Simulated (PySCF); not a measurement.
Geometry:
```tsv
atom	x (Å)	y (Å)	z (Å)
Ru1	-0.220	0.635	-0.300
C2	0.933	-0.144	1.473
C3	-0.430	-0.504	1.653
C4	-1.208	0.683	1.727
C5	-0.311	1.797	1.606
C6	1.006	1.290	1.449
H7	1.773	-0.832	1.395
H8	-0.825	-1.519	1.667
H9	-2.285	0.733	1.871
H10	-0.590	2.849	1.640
H11	1.913	1.884	1.347
C12	1.070	0.637	-1.631
O13	1.890	0.634	-2.433
C14	-1.310	1.720	-1.344
O15	-1.984	2.409	-1.964
Se16	-1.282	-1.316	-1.458
C17	0.226	-2.546	-1.619
H18	0.996	-2.151	-2.295
H19	-0.171	-3.479	-2.045
H20	0.672	-2.766	-0.639
```

Geometry: PBE0-D3(BJ)/def2-SVP; GIAO shifts from PySCF 2.14.0 with density-fitted response routines, gas phase, scalar relativity only through the core potential, averaged over equivalent atoms.

At PBE0/pcSseg-1 (def2-TZVP on Ru) (291 basis functions):
```csv
atoms,δ (ppm)
C12/C14,224.2
C2/C3/C4/C5/C6,92.2
C17,15.6
H7/H8/H9/H10/H11,5.15
H18/H19/H20,1.45
O13/O15,409.5
Se16,-488.7
```

δ = σ(ref) − σ, references computed at the same level: $^{13}$C (184.41 ppm), $^{1}$H (31.27 ppm) against TMS; $^{17}$O (334.56 ppm) against H2O; $^{77}$Se (1769.71 ppm) against Me2Se.

Estimate the result of repeating the calculation with B3LYP/pcSseg-1 (def2-TZVP on Ru).

## Answers


```tsv
atoms	δ at B3LYP/pcSseg-1 (def2-TZVP on Ru)	change
C12/C14	224.5	+0.3
C2/C3/C4/C5/C6	93.1	+0.9
C17	16.8	+1.2
H7/H8/H9/H10/H11	5.07	-0.08
H18/H19/H20	1.48	+0.03
O13/O15	410.7	+1.2
Se16	-464.8	+23.9
```

References, each an isolated molecule treated in the same way: TMS for $^{13}$C (σref 179.24) and $^{1}$H (σref 31.38); H2O for $^{17}$O (σref 334.04); Me2Se for $^{77}$Se (σref 1680.17).

The largest change is at Se16 (selenium bonded to C, Ru). Cost: 291 basis functions. The order of the carbon signals is the same at both levels.

Ru is described by an effective core potential, so it has no shielding of its own here; spin–orbit effects on the atoms bonded to it, which can be large, are absent, and the values of these neighbours are rough. Relativistic effects, spin–orbit coupling among them, are left out; they matter for Se and for the light atoms bonded to it. The averaged C atoms aren't alike in the static structure (σ from 69 to 101 ppm); the average presumes fast exchange among these sites. Unscaled 17O shifts of doubly bonded oxygen tend to come out too high, by tens of ppm or more. Experimental scales use liquid or dissolved standards, which lie at an offset from isolated H2O (liquid H2O: subtract about 36 ppm).

Wall times with 20 atoms in the input: B3LYP/pcSseg-1 Ru:def2-TZVP NMR shielding, 90 s; PBE0/pcSseg-1 Ru:def2-TZVP NMR shielding, 2 min. They ran on 2 threads of Intel Xeon Platinum 8259CL. This isn't a like-for-like benchmark. The hosts were shared with other jobs.
